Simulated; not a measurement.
Reactions of `F[CH]([AlH2])[SiH2][SiH3]`.

Program: an electronic-structure code. Geometries: PBE0-D4/def2-TZVP. ΔE: electronic, gas phase. CCSD(T)/CBS adds triple-zeta CCSD(T) − MP2 to the extrapolated MP2 energy (def2 sets, frozen cores). This one scheme is used for every species. Elements past krypton have def2 core potentials. For Ge, I outer-core shells are correlated without core-valence functions, which leaves a few kJ/mol of doubt a bond. Scalar relativity is left out up to krypton. One conformer a species, not always the lowest.

(1) Order these by ΔE at CCSD(T)/CBS, lowest first. (Estimate.)
A. `F[CH]([AlH2])[SiH2][SiH3]` + `OCB[SiH3]` → `OC[BH][AlH2]` + `FC([SiH3])[SiH2][SiH3]`
B. `F[CH]([AlH2])[SiH2][SiH3]` + `CC1C=COC1` → `[AlH2][CH]1C=COC1` + `CC(F)[SiH2][SiH3]`
C. `F[CH]([AlH2])[SiH2][SiH3]` + `SBS` → `[AlH2][S]BS` + `FC[SiH2][SiH3]`
D. `F[CH]([AlH2])[SiH2][SiH3]` + `[SiH3][SiH2][SiH2][GeH3]` → `[SiH3][SiH2][SiH2][GeH2][SiH2][SiH3]` + `F[CH2][AlH2]`
E. `F[CH]([AlH2])[SiH2][SiH3]` + `[SH][GeH3]` → `[SiH3][SiH2][S][GeH3]` + `F[CH2][AlH2]`
F. `F[CH]([AlH2])[SiH2][SiH3]` + `OBF` → `FBO[SiH2][SiH3]` + `F[CH2][AlH2]`
G. `F[CH]([AlH2])[SiH2][SiH3]` + HI → `[SiH3][SiH2]I` + `F[CH2][AlH2]`
H. `F[CH]([AlH2])[SiH2][SiH3]` + H–F → `FC(F)[SiH2][SiH3]` + `[AlH3]`

Largest T1 diagnostic: 0.014, for `SBS`.

## Answers

(1) C (-1.20 eV), G (-1.00 eV), F (-0.88 eV), E (-0.74 eV), D (-0.43 eV), B (-0.14 eV), A (+0.18 eV), H (+0.61 eV).

Wall times of runs on species here (2 to 20 atoms): PBE0-D4/def2-TZVP relaxation (22 runs), 0.76 s to 1.7 min each on 2 to 8 threads, plus one NVIDIA H100 GPU for 2 of the runs; PBE0-D4/def2-TZVP vibrational analysis (12 runs), 1.2 s to 3.1 min each on 2 to 8 threads. They ran on various AMD EPYC and Arm Neoverse processors (where recorded). Some hosts and some GPUs were shared with other jobs. The program was a development build.
